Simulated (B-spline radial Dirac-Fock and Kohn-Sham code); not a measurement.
**Photoemission from Cm at 12000 eV, detector at θ = 54.7°, φ = 180°**

System: atomic curium in the configuration [Rn] 5f7 6d1 7s2. These are calculated numbers from a radial atomic solver; the model is Dirac-Hartree-Slater photoionisation with a Latter tail; cross sections with all multipoles, angular parameters from the dipole term and its interference with E2. Thresholds are tabulated edges, those marked * orbital energies of the model. For linearly polarised light dσ/dΩ = σ/(4π) [1 + β P₂(cos θ) + (δ + γ cos²θ) sin θ cos φ], with θ from the polarisation vector and φ the angle between the beam and the projection of the electron momentum on the plane normal to the polarisation. The dipole factor is 1 + βP₂ and the non-dipole term is the rest of the bracket. Open shells are filled statistically over j.

Input of the calculation (task.json; shells as n, l, electrons):

```json
{"items": [{
  "Z": 96,
  "q": 0,
  "cfg": [[1, 0, 2], [2, 0, 2], [2, 1, 6], [3, 0, 2], [3, 1, 6], [3, 2, 10], [4, 0, 2], [4, 1, 6], [4, 2, 10], [4, 3, 14], [5, 0, 2], [5, 1, 6], [5, 2, 10], [5, 3, 7], [6, 0, 2], [6, 1, 6], [6, 2, 1], [7, 0, 2]],
  "A": 247,
  "rrms": 5.8153,
  "do": "xps",
  "hv": [57.0, 80, 100, 102.0, 197.0, 198.0, 300, 326.0, 400, 485.0, 489.0, 600, 618.0, 793.0, 849.0, 905.0, 1130.0, 1190.0, 1410.0, 1486.9, 2040.0, 2230.0, 2690.0, 6000, 6050.0, 6860.0, 8840.0, 10800.0, 12000],
  "edges": {"K": 128241.0, "L1": 24526.0, "L2": 23651.0, "L3": 18970.0, "M1": 6337.0, "M2": 5937.0, "M3": 4838.0, "M4": 4224.0, "M5": 4009.0, "N1": 1684.0, "N2": 1498.0, "N3": 1207.0, "N4": 916.0, "N5": 862.0, "N6": 484.0, "N7": 470.0, "O1": 383.0, "O2": 313.0, "O3": 229.0, "O4": 124.0, "O5": 110.0}
}]}
```

Run with: `python xray2_run.py task.json out`

```tsv
subshell	threshold (eV)	σ (kb)	β	γ	δ	dipole factor	non-dipole term	dσ/dΩ (kb/sr)
3s	6337.0	4.04	1.77	0.33	-0.009	1.002	-0.084	0.295
3p1/2	5937.0	5.95	1.58	0.04	-0.004	1.001	-0.008	0.470
3p3/2	4838.0	10.9	1.68	0.09	0.037	1.001	-0.055	0.822
3d3/2	4224.0	7.64	1.34	1.06	0.164	1.001	-0.421	0.353
3d5/2	4009.0	9.52	1.22	1.19	0.170	1.001	-0.462	0.408
4s	1684.0	1.26	1.80	-0.07	-0.010	1.002	+0.028	0.103
4p1/2	1498.0	1.64	1.66	0.23	-0.008	1.001	-0.056	0.123
4p3/2	1207.0	2.82	1.77	0.35	0.034	1.002	-0.124	0.197
4d3/2	916.0	1.74	1.39	1.32	0.135	1.001	-0.471	0.0732
4d5/2	862.0	2.16	1.20	1.38	0.155	1.001	-0.502	0.0856
4f5/2	484.0	0.295	0.82	1.77	0.416	1.001	-0.821	0.00421
4f7/2	470.0	0.349	0.77	1.75	0.435	1.001	-0.832	0.00467
5s	383.0	0.348	1.81	-0.13	-0.010	1.002	+0.042	0.0289
5p1/2	313.0	0.419	1.67	0.29	-0.009	1.001	-0.072	0.0310
5p3/2	229.0	0.699	1.78	0.42	0.033	1.002	-0.141	0.0478
5d3/2	124.0	0.360	1.39	1.38	0.129	1.001	-0.480	0.0149
5d5/2	110.0	0.441	1.19	1.41	0.153	1.001	-0.509	0.0173
5f5/2	12.74*	0.0180	0.81	1.77	0.411	1.001	-0.816	0.000264
5f7/2	11.16*	0.0208	0.76	1.75	0.430	1.001	-0.828	0.000285
6s	60.11*	0.0729	1.81	-0.14	-0.010	1.002	+0.045	0.00607
6p1/2	39.05*	0.0746	1.67	0.31	-0.009	1.001	-0.076	0.00549
6p3/2	26.36*	0.111	1.79	0.44	0.032	1.002	-0.145	0.00755
6d3/2	4.19*	0.00233	1.39	1.38	0.128	1.001	-0.482	9.63e-05
6d5/2	3.50*	0.00247	1.19	1.42	0.152	1.001	-0.510	9.66e-05
7s	5.92*	0.00686	1.81	-0.14	-0.010	1.002	+0.045	0.000571
```
